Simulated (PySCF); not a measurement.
**Energy of Rn²⁺ (radon, charge +2) between two integer charges**

The 6p beta orbital of [Xe] 4f14 5d10 6s2 6p4 is emptied in steps (occupation f), with all orbitals relaxed, ending at [Xe] 4f14 5d10 6s2 6p3. All numbers are calculated (PySCF 2.14, a scalar-relativistic core potential, in aug-cc-pVTZ-PP with ECP60MDF). The exact energy is a straight line in f; departures are measured from the line between the end points of the same method.

Q: Among UHF, LDA, PBE, PBE0, r2SCAN, LC-wPBE, BHandHLYP, wB97X, r2SCAN0, CAM-B3LYP, which shows the largest delocalisation error (convex curve), and which is closest to linear?

A: Most convex: LDA (-1.163 eV at f = 0.5); closest to linear: LC-wPBE (-0.112 eV).

| f | UHF (eV) | LDA (eV) | PBE (eV) | PBE0 (eV) | r2SCAN (eV) | LC-wPBE (eV) | BHandHLYP (eV) | wB97X (eV) | r2SCAN0 (eV) | CAM-B3LYP (eV) |
| --- | --- | --- | --- | --- | --- | --- | --- | --- | --- | --- |
| 1 | 0.000 | 0.000 | 0.000 | 0.000 | 0.000 | 0.000 | 0.000 | 0.000 | 0.000 | 0.000 |
| 0.75 | 0.113 | -0.872 | -0.843 | -0.607 | -0.768 | -0.087 | -0.403 | -0.215 | -0.557 | -0.382 |
| 0.5 | 0.148 | -1.163 | -1.124 | -0.807 | -1.004 | -0.112 | -0.542 | -0.301 | -0.726 | -0.513 |
| 0.25 | 0.109 | -0.872 | -0.842 | -0.603 | -0.729 | -0.080 | -0.412 | -0.236 | -0.526 | -0.389 |
| 0 | 0.000 | 0.000 | 0.000 | 0.000 | 0.000 | 0.000 | 0.000 | 0.000 | 0.000 | 0.000 |

```tsv
method	E(f=0) − E(f=1) (eV)	−ε at f=1 (eV)	−ε at f=0.5 (eV)
UHF	27.522	28.139	27.511
LDA	29.034	24.388	29.035
PBE	28.665	24.166	28.669
PBE0	28.670	25.428	28.680
r2SCAN	28.596	24.443	28.697
LC-wPBE	28.746	28.271	28.763
BHandHLYP	28.699	26.564	28.676
wB97X	28.913	27.814	28.853
r2SCAN0	28.638	25.622	28.718
CAM-B3LYP	28.900	26.872	28.883
```

Reference removal energy between the ground levels: 29.4 ± 1 eV (semi-empirical (NIST evaluation); NIST Atomic Spectra Database, ionization energies). The calculation has no spin-orbit coupling. UHF lacks correlation.

Time and hardware: 10 timed runs behind this took 0.33 to 5.7 s of wall time each (median 3.3 s), on one thread of Intel Xeon 6975P-C. The hosts were shared, so the times are rough.
